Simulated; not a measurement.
Values are calculated unless marked as measured or tabulated.
All-electron atom: Ra8+ in [Hg].

Code: a radial shooting solver on a logarithmic mesh with Libxc functionals. Model: scalar-relativistic Kohn-Sham, LB94 model potential, spin-polarised, spherical densities, finite nucleus; Fermi nuclear charge, rms radius 5.7211 fm.

Energy parts (hartree):
| part | energy |
|---|---|
| kinetic | 28884.2614 |
| electron-nucleus | -62520.7829 |
| Hartree | 9120.3726 |
(The LB94 potential has no energy functional, so no total or exchange-correlation energy is given.)

Orbitals (lengths in bohr, moments of r in powers of bohr; <r^-3> diverges for s and p1/2; r(90%) holds 90 % of the orbital's charge):
orbital  occ.  eigenvalue (hartree)  r(90%)       <r^4>  <r^-3>
1s          2             -3842.207  0.0268   2.460e-07       -
2s          2             -710.1300  0.0953  0.00003437       -
2p          6             -599.4884  0.0920  0.00003001   39650
3s          2             -179.3875   0.231    0.001217       -
3p          6             -148.2922   0.240    0.001406    9444
3d         10             -119.3334   0.226    0.001081    1091
4s          2             -46.96790   0.492     0.02552       -
4p          6             -36.82847   0.532     0.03473    2402
4d         10             -25.94003   0.568     0.04440   250.9
4f         14             -14.16327   0.601     0.05594   54.93
5s          2             -12.82205    1.03      0.4928       -
5p          6              -9.74212    1.17      0.8160   541.8
5d         10              -6.37353    1.42       1.735   44.37
6s          2              -4.85654    2.11       8.800       -

The highest occupied level is 6s at -132.15 eV. For comparison, the ionisation energy in NIST's Atomic Spectra Database is 124 eV (theoretical). In exact Kohn-Sham theory the highest level is minus the ionisation energy, but local and semilocal functionals leave it too shallow, through self-interaction and a potential that decays too fast; potentials with the right tail come closer. Summed over all electrons, <r^2> = 27.41 bohr^2, which gives a Langevin (diamagnetic) susceptibility term of -21.7 x 10^-6 cm^3/mol.

Beside tabulated values, note that scalar-relativistic runs lack spin-orbit coupling.

Time and hardware: the calculation behind this took 0.47 s (wall time) on one thread (processor not recorded).
